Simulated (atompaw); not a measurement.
# neon (Ne): PAW (atompaw) pseudisation with PBEsol, scalar-relativistic reference atom.

```
Element                 : Ne (Z = 10)
Generator               : atompaw 4.2.0.5
Type                    : PAW
Functional              : PBEsol
Relativity              : scalar-relativistic
Frozen core             : [He]
Valence charge          : 8
Reference configuration : 2s2 2p5 (charge +1)
Partial waves           : 2s (bound): rc 1.65 bohr; 2s channel at -3.35 Ry: rc 0.55 bohr; 2p (bound): rc 1.65 bohr; 2p channel at -1.75 Ry: rc 1.65 bohr
Local potential         : bessel scheme, radius 1.10 bohr
Core correction         : smooth core density matched at 1.05 bohr
Augmentation charge     : besselshape compensation charge, radius 1.45 bohr; PAW radius 1.65 bohr; waves and projectors: custom polynom vanderbiltortho
```

All-electron outer shells of the reference configuration (PBEsol, scalar-relativistic, ld1.x):

| shell | level (eV) | outermost node (bohr) | outermost maximum (bohr) |
| --- | --- | --- | --- |
| 2s | -55.42 | 0.22 | 0.68 |
| 2p | -32.18 | – | 0.60 |

Does the generator finish with these settings?

No. atompaw 4.2.0.5 stopped with "atompaw: The overlap operator has at least one negative eigenvalue!": the overlap operator built from these waves and projectors is not positive definite.

Time and hardware: the atompaw run behind this lasted 0.36 s of wall time on one thread (processor not recorded).
